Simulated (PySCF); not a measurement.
# Vertical excitation energies

C8H12.
SMILES: `C=CC(=C)C1CCC1`

Method: PySCF 2.14.0, density-fitted response routines, TDDFT PBE0/def2-SVPD, vertical, gas phase, core orbitals frozen in the response. One conformer (not necessarily the lowest) at the GFN2-xTB geometry, without solvent, vibrations or thermal averaging. Torsions of this conformer, `[CH2:1]=[CH:2][C:3](=[CH2:4])[CH:5]1[CH2:6][CH2:7][CH2:8]1`: C1–C2–C3–C4 -168°, C2–C3–C5–C6 59°.

```json
{"state": "S1", "λ (nm)": "215.9", "E (eV)": "5.74", "f": "0.464", "main configurations (H = HOMO, L = LUMO)": "H→L (96%)"}
{"state": "S2", "λ (nm)": "191.8", "E (eV)": "6.46", "f": "0.0032", "main configurations (H = HOMO, L = LUMO)": "H-1→L (56%), H-2→L (20%), H→L+1 (10%)"}
{"state": "S3", "λ (nm)": "190.3", "E (eV)": "6.51", "f": "0.0033", "main configurations (H = HOMO, L = LUMO)": "H→L+1 (76%)"}
{"state": "S4", "λ (nm)": "185.9", "E (eV)": "6.67", "f": "0.010", "main configurations (H = HOMO, L = LUMO)": "H-2→L (38%), H→L+2 (24%), H-1→L (24%)"}
{"state": "S5", "λ (nm)": "181.9", "E (eV)": "6.81", "f": "0.027", "main configurations (H = HOMO, L = LUMO)": "H→L+2 (44%), H-2→L (26%), H-3→L (16%)"}
{"state": "S6", "λ (nm)": "180.2", "E (eV)": "6.88", "f": "0.0076", "main configurations (H = HOMO, L = LUMO)": "H-3→L (60%), H→L+2 (22%)"}
```

Triplets, Tamm–Dancoff:

```csv
state,E (eV),λ (nm),"main configurations (H = HOMO, L = LUMO)"
T1,3.26,380.7,H→L (95%)
T2,4.96,249.9,"H-1→L (42%), H→L+5 (18%), H-4→L (17%)"
```

The lowest singlet lies at 5.74 eV (216 nm, ultraviolet) and is strong; its leading configuration is HOMO→LUMO (96%). The lowest level is also the most intense of those listed (f = 0.464). Löwdin shares by element: HOMO carbon 84% or more (atoms not listed hold the other 17%); LUMO carbon 79% or more (atoms not listed hold the other 21%). The oscillator strengths of these states sum to 0.516; summed over the whole spectrum of an exact calculation they would give the number of electrons, 60 (Thomas–Reiche–Kuhn). Of the 6 states listed, 3 reach f = 0.01 and none stays under 0.0005. Weighted by f, the mean energy of these states is 5.84 eV. Only the lowest 6 singlets were computed, as vertical energies without vibronic structure.

The TDDFT PBE0/def2-SVPD run behind this (20 atoms in its input) needed 60 s of wall time on one thread of Arm Neoverse V2, with a peak memory of 1 GiB. The host was shared, so the time is rough.
